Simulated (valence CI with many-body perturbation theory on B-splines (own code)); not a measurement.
The numbers below are computed, except where a source is named.
# From CI to CI+MBPT in Rf LV

Level of theory: valence CI with perturbative core correlation (CI+MBPT): four valence electrons over a frozen Dirac-Fock core [Kr] 4d10, a basis of 8 s, 8 p, 9 d, 9 f, 6 g, 3 h, 2 i functions for each j, with the one-electron correlation potential Σ1, the two-electron term Σ2, the three-electron term Σ3, Breit, model QED; selected CI, second order for the rest, scaled by the run's own slope (own B-spline code, finite nucleus).

No measured spectrum was set against this ion. As an estimate, large intervals hold to a few tenths of a per cent, small ones and those within an open d or f shell to about a per cent. Core correlation moves these levels by up to 14000 cm⁻¹, and in measured spectra 5 to 20 % of such shifts remained as error; rates that hang on mixing are uncertain with them. Only levels of the ground parity were solved; by the run's estimate the other parity begins above the list, which can be wrong where configurations are misplaced. The start configuration was taken from a lighter ion of the sequence.

Each rung adds one term. CI alone is the Dirac-Coulomb CI over the frozen core; QED comes last and gives the full result, which names the levels. Energies are above (4f5/2^4) J=4 on the same rung, in eV.

Levels are named by their leading jj configuration (3d3/2^4 stands for four electrons in 3d with j = 3/2), which in mixed levels can hold well under half, so a name can repeat and another be missing. Letters in brackets count levels of one name in rising energy.

```
                  Level  CI alone
          (4f5/2^4) J=2     6.617
          (4f5/2^4) J=0    21.131
(4f5/2^3 4f7/2) J=5 [a]    24.908
(4f5/2^3 4f7/2) J=4 [a]    28.716
(4f5/2^3 4f7/2) J=1 [a]    30.077
(4f5/2^3 4f7/2) J=6 [a]    31.499
    (4f5/2^3 4f7/2) J=7    32.791
(4f5/2^3 4f7/2) J=3 [a]    32.210
    (4f5/2^3 4f7/2) J=8    33.694
(4f5/2^3 4f7/2) J=2 [a]    32.675
(4f5/2^3 4f7/2) J=3 [b]    33.546
(4f5/2^3 4f7/2) J=2 [b]    35.301
(4f5/2^3 4f7/2) J=5 [b]    38.333
(4f5/2^3 4f7/2) J=4 [b]    42.237
(4f5/2^3 4f7/2) J=1 [b]    44.754
(4f5/2^3 4f7/2) J=4 [c]    48.284
```

(1) What do these energies become with core correlation, Breit and QED?

(2) How does the ionisation energy move along the ladder, and which term matters most?

Results:

(1) (4f5/2^4) J=2 6.585 (-0.0317); (4f5/2^4) J=0 20.987 (-0.1444); (4f5/2^3 4f7/2) J=5 [a] 24.713 (-0.1955); (4f5/2^3 4f7/2) J=4 [a] 28.501 (-0.2148); (4f5/2^3 4f7/2) J=1 [a] 30.126 (+0.0494); (4f5/2^3 4f7/2) J=6 [a] 30.689 (-0.8102); (4f5/2^3 4f7/2) J=7 31.646 (-1.1450); (4f5/2^3 4f7/2) J=3 [a] 31.943 (-0.2673); (4f5/2^3 4f7/2) J=8 32.279 (-1.4151); (4f5/2^3 4f7/2) J=2 [a] 32.408 (-0.2665); (4f5/2^3 4f7/2) J=3 [b] 33.293 (-0.2528); (4f5/2^3 4f7/2) J=2 [b] 34.897 (-0.4032); (4f5/2^3 4f7/2) J=5 [b] 37.437 (-0.8958); (4f5/2^3 4f7/2) J=4 [b] 41.410 (-0.8263); (4f5/2^3 4f7/2) J=1 [b] 44.459 (-0.2954); (4f5/2^3 4f7/2) J=4 [c] 47.399 (-0.8850).

(2) CI alone 3126.7, + Σ1 3130.7, + Σ2 3142.2, + Σ3 3142.3, + Breit 3140.5, + QED 3140.8 eV. The largest step is Σ2, 11.6 eV.

The run behind this took 4.5 min on one thread of Intel Xeon at 2.3 GHz. The host was shared, so the time is rough.
